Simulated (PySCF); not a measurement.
Vertical ionisation of several complexes

Computed with PySCF 2.14.0, PBE, def2-SVP on the ligands and scalar-relativistic core potentials on the metal (def2; Stuttgart 1997 for actinides; CRENBL for Ra), no spin-orbit coupling, vacuum. One electron is taken off at the relaxed geometry; the lower of the one or two spin states computed is given. Charges are Mulliken's.

The compounds:

```json
{"compound": "At(CH3)F2", "state": "singlet", "point group": "Cs", "M–first ligand (Å)": "2.255"}
{"compound": "WH4", "state": "triplet", "point group": "Td", "M–first ligand (Å)": "1.713"}
{"compound": "Tl(NC)3", "state": "singlet", "point group": "D3h", "M–first ligand (Å)": "2.137"}
{"compound": "TaO(OH)3", "state": "singlet", "point group": "Cs, nearly C3v", "M–first ligand (Å)": "1.744"}
{"compound": "At(SH)3", "state": "singlet", "point group": "nearly Cs", "M–first ligand (Å)": "2.681"}
```

Task: Order them by vertical ionisation energy, lowest first.
A. At(CH3)F2
B. TaO(OH)3
C. At(SH)3
D. Tl(NC)3
E. WH4

Result: C (8.61 eV), E (8.83 eV), A (9.35 eV), D (10.17 eV), B (10.59 eV).

Task: What are the other results?

Result: 
| compound | ionisation energy (eV) | −ε(HOMO) (eV) | state after | change of charge on M (e) | spin on M after (e) |
| --- | --- | --- | --- | --- | --- |
| At(CH3)F2 | 9.35 | 5.96 | doublet | 0.44 | 0.56 |
| WH4 | 8.83 | 5.24 | doublet | 0.45 | 1.17 |
| Tl(NC)3 | 10.17 | 7.71 | doublet | 0.20 | -0.01 |
| TaO(OH)3 | 10.59 | 7.44 | doublet | 0.25 | -0.08 |
| At(SH)3 | 8.61 | 6.12 | doublet | 0.08 | -0.07 |

One start shape was tried for each compound. Distances are means of the shortest metal–ligand contacts. Open shells may have lower solutions than those found. Unstable modes were found for At(CH3)F2. Ligands: NC cyanide bound by N. Where the spin on M lies well between 0 and 1 the hole is shared, which such functionals overdo.

Cost: 15 timed runs behind this (inputs of 5 to 8 atoms) took 0.9 s to 4.8 min of wall time each (median 31 s), on 2 threads of various Arm Neoverse and Intel Xeon processors. The hosts were shared with other jobs, which can slow a run.
